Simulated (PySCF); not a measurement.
Compound: C4H10AsBFN.
Structure used (PBE0-D3(BJ)/def2-SVP), in Å, numbered top down from 1:
```
atom  x, y, z in Å
F1    -1.7249   -1.4051    1.2776
C2    -1.4341   -0.1112    0.8881
C3    -1.9541    0.1022   -0.5214
C4    -0.8798   -0.5812   -1.3540
N5     0.3615   -0.2279   -0.6643
B6     1.6061   -0.1330   -1.2762
As7    3.3174    0.2326   -0.2357
C8     0.0731    0.0452    0.7420
H9    -1.8662    0.5675    1.6398
H10   -1.9893    1.1812   -0.7420
H11   -2.9610   -0.3173   -0.6508
H12   -1.0329   -1.6744   -1.3379
H13   -0.8477   -0.2562   -2.4019
H14    1.6914   -0.3770   -2.4584
H15    2.7719    1.3347    0.6665
H16    3.8848    1.2077   -1.2561
H17    0.5815   -0.6616    1.4178
H18    0.3963    1.0627    1.0168
```

Linear response at PBE0/def2-SVPD (PySCF, frozen core in the response, non-relativistic). The PBE0/def2-SVPD calculation is non-relativistic and has no spin–orbit coupling, an omission that weighs most on arsenic.

Static isotropic polarisability: 103.00 au (15.26 Å³), principal values 82.7, 96.8, 129.5 au.

(1) What is the polarisability at 1064 nm and at the sodium D line?

(2) What is the isotropic C6 coefficient between two such molecules, C6 = (3/π)∫α(iω)² dω?

(3) Which effective excitation energy ω̄ makes London's formula C6 = (3/4)α²ω̄ exact here?

(4) The lowest 6 singlets have (eV, f): 5.45, 0.093; 6.10, 0.056; 6.25, 0.051; 6.37, 0.175; 6.78, 0.053; 6.95, 0.031. What share of the static polarisability do they carry in the sum over states α = Σ f/ω²?

(5) What molar refraction at the D line follows from R = (4π/3)·N_A·α′, with α′ the polarisability volume?

(6) What three-body coefficient follows from the one-pole estimate C9 = (3/4)·α·C6?

(7) How anisotropic is the static polarisability, by Δα² = ½[(α1 − α2)² + (α2 − α3)² + (α3 − α1)²]?

(8) How many electrons N does the Slater–Kirkwood formula C6 = (3/4)·√N·α^(3/2) need to give this C6?

(9) What n − 1 at the D line would an ideal gas of it have at 273.15 K and 1 atm (2.6868 × 10¹⁹ cm⁻³), by n − 1 = 2π·N·α′?

Results:

(1) 104.11 au at 1064 nm (+1.1 %), 106.80 au at 589.3 nm (+3.7 %). The rise at 589.3 nm is 3.42 times that at 1064 nm; a pure ω² law gives 3.26. The lowest singlet lies at 227 nm, shorter than both wavelengths.

(2) 4026 au (Eh·bohr⁶) by a ten-point quadrature over imaginary frequencies, which is 2410 eV·Å⁶ or 232 J·nm⁶/mol.

(3) ω̄ = 4·C6/(3α²) = 0.506 Eh = 13.8 eV. A one-pole form α(ω) = α/(1 − ω²/ω̄²) fitted to the 1064 nm value gives 11.3 eV.

(4) 8.91 au, 8.7 % of α; the largest term, 3.19 au, is that of the state at 6.37 eV. Their oscillator strengths add up to 0.46. Higher states carry the rest.

(5) α′ = 15.83 Å³ gives R = 39.92 cm³/mol, for isolated, non-vibrating species.

(6) 311000 au. This is an estimate from the two numbers above, not a computed integral.

(7) Δα = 41.5 au, or 0.40 of the isotropic value.

(8) N = (4·C6/3)²/α³ = 26.4; the species has 88 electrons in all.

(9) 26.72 × 10⁻⁴, a formal value whether or not that pressure can be reached.

One conformer stands for the species.

Timing: the TDDFT PBE0/def2-SVPD run behind this (18 atoms in its input) took 1.8 min (wall time) on one thread (processor not recorded).
